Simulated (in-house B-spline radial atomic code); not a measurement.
Am. Computed with a B-spline radial atomic code. Model: all-electron spherical atom, spin shells full or empty, radial basis limit, no spin-orbit coupling, Breit or QED, empty-state partial waves extrapolated as (l+1/2)^-4, RPA, G0W0 and static COHSEX of the highest shell as one setting changes (uncorrelated shells keep exact exchange).

Without the two-electron picture change, core correlation of heavy ions comes too large.

Given: element Am; charge 0; filled core Rn; hamiltonian one-electron scalar X2C; mean-field start r2SCAN; highest l of empty states 9; nuclear rms radius 5.9048 fm; highest mean-field shell 7s down.

Shell: 5f 7 0, 7s 1 1 (electrons up and down).

```tsv
lowest nl shells left uncorrelated	RPA correlation energy (hartree)	G0W0 level (eV)	G0W0 minus most complete (meV)	COHSEX level (eV)	removal by RPA minus most complete (meV)
0	-8.7493	-5.9981	0	-7.7151	0
1	-8.4455	-5.9981	0	-7.7151	0
2	-8.2166	-5.9983	-0.1	-7.7154	0.1
3	-7.5606	-5.9981	0.1	-7.715	0
4	-7.3555	-5.9986	-0.5	-7.7164	0.4
5	-6.7141	-5.9984	-0.3	-7.7163	0.3
6	-5.6312	-5.9973	0.9	-7.714	-0.4
7	-5.4437	-5.9994	-1.2	-7.7195	1.3
8	-4.8748	-5.9992	-1	-7.7201	1
9	-3.8839	-5.9959	2.2	-7.7143	-0.5
10	-2.4554	-5.9845	13.7	-7.6938	-7.1
11	?	?	?	?	?
12	?	?	?	?	?
13	-1.0042	-5.9508	47.3	-7.6501	-26.2
14	-0.86101	-5.9607	37.5	-7.6835	-26.5
15	-0.3717	-5.8044	193.7	-7.5708	-168.5
```

Problem. What follows for lowest nl shells left uncorrelated = 12?

Solution. RPA correlation energy -1.8667 hartree; G0W0 level -5.9838 eV; G0W0 minus most complete 14.4 meV; COHSEX level -7.7006 eV; removal by RPA minus most complete -5.8 meV.

Problem. What follows for lowest nl shells left uncorrelated = 11?

Solution. RPA correlation energy -2.3149 hartree; G0W0 level -5.9877 eV; G0W0 minus most complete 10.4 meV; COHSEX level -7.7026 eV; removal by RPA minus most complete -3.9 meV.

Time and hardware: 16 timed runs behind this needed 4.7 to 27 s of wall time each (median 15 s), on one thread of Arm Neoverse V1. The hosts were shared with other jobs, which can slow a run.
